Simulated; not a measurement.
C12H26, SMILES `CCCCCCCCCCCC`, 38 atoms. The species carries charge 0 and has multiplicity 1. All runs use 11 threads of an AMD EPYC 7R13 on a shared host and a whole NVIDIA H100 80 GB. Correlated methods freeze the cores.

Task: Give the basis size and wall time and peak host memory of each of these runs. RKS r2SCAN-D4/def2-TZVPP energy and forces; RKS BHLYP-D4/def2-TZVPP energy; RKS PBE0-D4/def2-TZVP relaxation (17 steps); RKS ωB97M-V/def2-SVP energy; RHF-MP2/def2-QZVPP energy; RKS ωB97X-V/def2-TZVPP energy; RHF-CCSD(T)/def2-SVP energy; RKS PBE0-D4/def2-QZVPP energy; RHF-CCSD(T)/def2-TZVPP energy; RKS ωB97M-V/def2-QZVPP energy; RKS PBE0-D4/def2-SVP energy; RKS r2SCAN0-D4/def2-TZVPP energy. (Estimate.)

Result: the program gave: Other jobs shared the machine, so times are rough.

| level | job | functions | wall time | peak host memory (GiB) |
| --- | --- | --- | --- | --- |
| RKS PBE0-D4/def2-SVP | energy | 298 | 2.6 s | 2.4 |
| RKS ωB97M-V/def2-SVP | energy | 298 | 3 s | 2.4 |
| RKS BHLYP-D4/def2-TZVPP | energy | 736 | 3.6 s | 2.4 |
| RKS r2SCAN0-D4/def2-TZVPP | energy | 736 | 4.4 s | 2.4 |
| RKS ωB97X-V/def2-TZVPP | energy | 736 | 4.8 s | 2.4 |
| RKS r2SCAN-D4/def2-TZVPP | energy and forces | 736 | 6 s | 1.3 |
| RKS PBE0-D4/def2-QZVPP | energy | 1464 | 6 s | 2.4 |
| RHF-CCSD(T)/def2-SVP | energy | 298 | 9 s | 2.4 |
| RKS ωB97M-V/def2-QZVPP | energy | 1464 | 11 s | 2.4 |
| RHF-MP2/def2-QZVPP | energy | 1464 | 29 s | 30 |
| RKS PBE0-D4/def2-TZVP | relaxation (17 steps) | 528 | 35 s | 1.4 |
| RHF-CCSD(T)/def2-TZVPP | energy | 736 | 6.1 min | 5.3 |
